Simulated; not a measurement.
Consider the substitution at a C–O bond: `COB(O)O` + `N=C(O)F` → `C/N=C(/O)F` + `OB(O)O`.

Computed with an electronic-structure code on PBE0-D4/def2-TZVP structures; ΔE is electronic, products minus reactants. CBS: MP2 limit from def2 TZ/QZ plus the TZ coupled-cluster correction, frozen cores. This one scheme is used for every species. DFT in def2-TZVPP. B3LYP here is the variant with VWN-RPA as its local correlation; programs differ in this. Each species was taken in one conformer, which may not be the lowest.

`COB(O)O`:

Z-matrix (Å, degrees):
```
C
O 1 1.413
H 1 1.090 2 107.6
H 1 1.093 2 111.2 3 119.5
H 1 1.093 2 111.2 3 -119.5
B 2 1.361 1 120.2 3 -180.0
O 6 1.366 2 120.6 1 0.0
O 6 1.368 2 119.6 1 -180.0
H 7 0.959 6 111.8 2 180.0
H 8 0.960 6 111.8 2 0.0
```

`N=C(O)F`:

```xyz
6

N    -0.522    0.013   -0.930
C     0.197   -0.119    0.082
O     0.025    0.507    1.234
F     1.258   -0.907    0.186
H    -0.205   -0.565   -1.700
H    -0.752    1.071    1.129
```

`C/N=C(/O)F`:

Cartesian coordinates in Å:
```
C 0.509 0.665 -1.043
N -0.299 0.459 0.133
C -0.288 -0.630 0.734
O -0.994 -0.914 1.822
F 0.423 -1.702 0.405
H 1.183 1.507 -0.872
H -0.140 0.938 -1.879
H 1.104 -0.206 -1.333
H -1.497 -0.117 2.033
```

`OB(O)O`:

Z-matrix (Å, degrees):
```
B
O 1 1.366
O 1 1.366 2 120.0
O 1 1.366 2 120.0 3 180.0
H 2 0.960 1 112.2 3 -0.0
H 3 0.960 1 112.2 2 180.0
H 4 0.960 1 112.2 2 0.0
```

Question: Is it downhill or uphill in electronic energy at CCSD(T)/CBS, and by how much? (Best estimate.)

Answer: Computed: Downhill: ΔE = -6.2 kcal/mol.

Question: What do these levels give: PBE0-D4, B3LYP-D4, PBE, PBE0, CCSD/def2-TZVPP, CCSD(T)/def2-TZVPP? (Estimate.)

Answer: The calculation gave: PBE0-D4 -6.4, B3LYP-D4 -5.4, PBE -6.4, PBE0 -6.4, CCSD/def2-TZVPP -5.6, CCSD(T)/def2-TZVPP -5.8 kcal/mol.

Largest T1 diagnostic among the species: 0.013.

In def2-TZVPP, CCSD(T) changes the Hartree–Fock value by −1.6 kcal/mol (the triples alone add −0.2 kcal/mol) and MP2 changes it by −2.6 kcal/mol.

Wall times of runs on species here (6 to 10 atoms): PBE0-D4/def2-TZVPP single point (4 runs), 1.2 to 1.7 s each on 2 to 4 threads; B3LYP-D4/def2-TZVPP single point (4 runs), 1.7 to 2.6 s each on 2 to 4 threads; PBE0-D4/def2-TZVP relaxation (4 runs), 8.5 to 59 s each on 2 to 4 threads; CCSD(T)/def2-TZVPP single point (4 runs), 3.5 to 81 s each on 2 to 4 threads, plus one NVIDIA H100 GPU for one of the runs; PBE0-D4/def2-TZVP vibrational analysis (3 runs), 36 to 78 s each on 2 to 4 threads. They ran on AMD EPYC 7R13 or Arm Neoverse V2 (where recorded). Some hosts and some GPUs were shared with other jobs. The program was a development build.
